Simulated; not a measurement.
Input (CCSD(T)/6-31G):

Input:
```yaml
crystal:
  periodic: [false, false, false]
  atoms:
    - {symbol: C, position_ang: [-1.02151573, -0.28340940, 0.11314712]}
    - {symbol: C, position_ang: [0.42085633, -0.09364926, 0.23265064]}
    - {symbol: Cl, position_ang: [1.25187985, -1.67597572, 0.23180861]}
    - {symbol: Cl, position_ang: [1.06718525, 0.94459575, -1.13853656]}
    - {symbol: Cl, position_ang: [-2.06346982, 0.89755613, 0.75171762]}
    - {symbol: H, position_ang: [-1.44709570, -0.99713223, -0.57459344]}
    - {symbol: H, position_ang: [0.70593248, 0.43448974, 1.13498269]}
basis:
  gaussian:
    orbitals: 6-31G
magnetization: {spin_polarized: true, initial_magnetization: 1}
correlation: {method: ccsd_t, electrons: outside_noble_gas}
```

Output:

```
Functional definition: HF
integrals: 0.06 GiB planned
740 factors; integrals over basis functions are off by at most 2.2e-4 eV
mean field: 0.28 GiB planned
mean field evaluation 1: about -39595.1828 eV, gradient 1.7e1 eV
mean field evaluation 2: about -39595.1882 eV, gradient 1.7e1 eV
mean field evaluation 4: about -39597.4821 eV, gradient 2.4e0 eV
mean field evaluation 8: about -39597.6003 eV, gradient 7.6e-2 eV
mean field evaluation 16: about -39596.9552 eV, gradient 9.7e0 eV
mean field -39597.60009223 eV, -1455.1849631719 hartree, gradient 1.9e-6 eV, S^2 0.771797; 0 other end points of the search recorded, 0 dependent functions left out
17 core orbitals not correlated
reference -39597.60009223 eV, -1455.1849631719 hartree; 16, 15 occupied and 28, 29 virtual orbitals, 740 factors
second order -7.85371108 eV of doubles, -0.00000000 eV of singles
coupled cluster: 0.20 GiB planned
cycle   1  -8.43293387 eV  change   -5.8e-1 eV  update   8.9e-2
cycle   2  -8.75638682 eV  change   -3.2e-1 eV  update   3.0e-2
cycle   3  -8.85319943 eV  change   -9.7e-2 eV  update   1.6e-2
cycle   4  -8.86142062 eV  change   -8.2e-3 eV  update   5.8e-3
cycle   5  -8.86093214 eV  change    4.9e-4 eV  update   2.1e-3
cycle   6  -8.86056995 eV  change    3.6e-4 eV  update   7.6e-4
cycle   7  -8.86052626 eV  change    4.4e-5 eV  update   3.1e-4
cycle   8  -8.86054787 eV  change   -2.2e-5 eV  update   1.4e-4
cycle   9  -8.86055371 eV  change   -5.8e-6 eV  update   6.7e-5
cycle  10  -8.86054689 eV  change    6.8e-6 eV  update   2.6e-5
perturbative correction -0.23345405 eV, -0.0085792781 hartree
Total energy: -39606.69409316 eV, -1455.5191615422 hartree
```

It need not be the lowest isomer of its formula.
